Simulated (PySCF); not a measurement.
C5H9Cl, SMILES C1CC1(CCl)C.

Geometry optimised at PBE0-D3(BJ)/def2-SVP. The values are those of a single conformer.

Two levels are set side by side: PBE/def2-TZVP (PySCF) and B3LYP/def2-TZVP (PySCF). Same geometry, gas phase. Differences are taken from unrounded values.

```json
[
 {"quantity": "orbital gap (eV)", "PBE": "6.60"},
 {"quantity": "highest occupied level (eV)", "PBE": "-6.77"},
 {"quantity": "lowest empty level (eV)", "PBE": "-0.17"},
 {"quantity": "dipole moment (D)", "PBE": "1.98"},
 {"quantity": "mean polarisability (bohr³)", "PBE": "72.4"}
]
```

**Question.** These are the PBE values. What does B3LYP give? (An estimate is asked for; the answer gives what the named calculation found.)

**Answer.** 
```
quantity                     B3LYP  PBE minus B3LYP
---------------------------  -----  ---------------
orbital gap (eV)              8.40            -1.81
highest occupied level (eV)  -7.83             1.06
lowest empty level (eV)       0.58            -0.75
dipole moment (D)             2.02            -0.05
mean polarisability (bohr³)   70.7              1.7
```

Without exact exchange PBE keeps part of each electron's self-repulsion, which lifts occupied levels and narrows the gap. Differences between two approximate levels are no errors against the true value.

Rough cost on one machine, each run with all the roots and properties that it gave: B3LYP against PBE within a factor of 2.
